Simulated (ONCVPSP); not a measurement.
# How hard is this mercury ONCV potential?

* Element: mercury (Hg)
* Generator: ONCVPSP 4.0.1
* Type: optimised norm-conserving Vanderbilt (ONCV)
* Functional: PBEsol
* Relativity: scalar-relativistic
* Frozen core: [Kr] 4d10 4f14
* Valence charge: 20
* Reference configuration: 5s2 5p6 5d10 6s1.5 6p0.5
* Partial waves: 5s+6s: rc 1.40 bohr, ncon 4, nbas 8, qcut 7.8 1/bohr, 2 projectors; 5p+6p: rc 1.55 bohr, ncon 3, nbas 6, qcut 7.4 1/bohr, 2 projectors; 5d: rc 1.40 bohr, ncon 4, nbas 7, qcut 6.3 1/bohr, local
* Local potential: the d channel
* Core correction: Teter function, fcfact 2.25, rcfact 1.05

Task: For each optimised wave give the share of its norm inside rc, the residual kinetic energy above qcut (Ha) and the cutoffs (Ha) for errors of 10, 1, 0.1 and 0.01 mHa per electron.

Result:

| wave | norm inside rc | residual KE | 10 mHa | 1 mHa | 0.1 mHa | 0.01 mHa |
| --- | --- | --- | --- | --- | --- | --- |
| 5s | 0.943 | 1.1e-04 | 20.8 | 25.9 | 31.3 | 88.3 |
| 6s | 0.059 | 8.6e-05 | 18.0 | 24.9 | 30.3 | 70.2 |
| 5p | 0.917 | 9.8e-06 | 12.8 | 15.8 | 18.4 | 27.6 |
| 6p | 0.021 | 4.6e-06 | 8.6 | 12.3 | 15.4 | 24.9 |
| 5d | 0.520 | 2.1e-03 | 16.7 | 21.5 | 44.5 | 77.3 |

The occupied waves need 26 Ha and 44 Ha for 1 and 0.1 mHa. 1 of 4 tests not solved or not reliable.

Run time: the ONCVPSP run behind this took 4 s (wall time) on one thread (processor not recorded).
